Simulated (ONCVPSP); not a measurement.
# Po: excitation energies, all-electron against ONCV

ONCVPSP 4.0.1 input, shortened (lines: element, Z, core and valence counts, functional; n l f; lmax; l rc ep ncon nbas qcut; lloc lpopt rc5 dvloc0; l nproj debl; icmod fcfact rcfact), PBE, fully relativistic:

```
  Po 84.00   10    5        4      upf
    1    0    2.00
    2    0    2.00
    2    1    6.00
    3    0    2.00
    3    1    6.00
    3    2   10.00
    4    0    2.00
    4    1    6.00
    4    2   10.00
    4    3   14.00
    5    0    2.00
    5    1    6.00
    5    2   10.00
    6    0    1.00
    6    1    5.00
    2
    0    1.30    0.00    3    6   11.60
    1    1.35    0.00    4    8    9.90
    2    1.45    0.00    4    8    9.80
    4    5    1.05    3.00
    0    2    0.40
    1    3    0.60
    2    2    3.40
    1    0.15    0.00
```

Open shells are filled in proportion to 2j + 1.

Energies are relative to the spin-unpolarised reference configuration 5s2 5p6 5d10 6s1 6p5; without spin polarisation the order of configurations can differ from experiment.

```tsv
valence configuration	charge	ΔE all-electron (eV)	error AE − PS (meV)
5s2 5p6 5d10 6s2 6p4	0	-11.170	-0.7
5s2 5p6 5d9 6s2 6p4	+1	28.351	-8.2
```

Problem. What are ΔE and the potential's error for 5s2 5p6 5d10 6s2 6p2?

Solution. ΔE = 15.414 eV all-electron; the error (AE − PS) is +0.9 meV.

Problem. What are ΔE and the potential's error for 5s2 5p6 5d10 6s2 6p3?

Solution. ΔE = -1.783 eV all-electron; the error (AE − PS) is +0.1 meV.

The ONCVPSP run behind this took 9.6 s on one thread (processor not recorded).
